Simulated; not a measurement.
Molecule: C₂H₂Cl₃ (charge 0, doublet). It need not be the lowest isomer of its formula. 
Geometry from a B3LYP-D3(BJ)/def2-TZVP optimisation:
```xyz
7

C     -1.1429    -0.4337    -0.3840
C      0.3169    -0.3841    -0.4301
Cl     1.2271    -1.2300     0.7428
Cl     1.0918     0.8958    -1.2554
Cl    -1.8466     0.7134     0.8840
H     -1.5772    -0.1179    -1.3272
H     -1.4943    -1.4211    -0.1023
```
Charge 0, spin multiplicity 2.

Basis-set convergence of Hartree-Fock and CCSD correlation energies (hartree) with the program. Correlated levels leave the core frozen unless marked. Open shells are spin-unrestricted. No spin-orbit coupling. No relativistic terms.

| basis | functions | E(HF) | E(corr, CCSD) |
|---|---|---|---|
| cc-pV(D+d)Z | 107 | -1455.37209 | -0.72412 |
| cc-pV(T+d)Z | 205 | … | … |

Q: Complete the blanks.

A: 
- cc-pV(T+d)Z, E(HF): -1455.43983
- cc-pV(T+d)Z, E(corr, CCSD): -0.93429
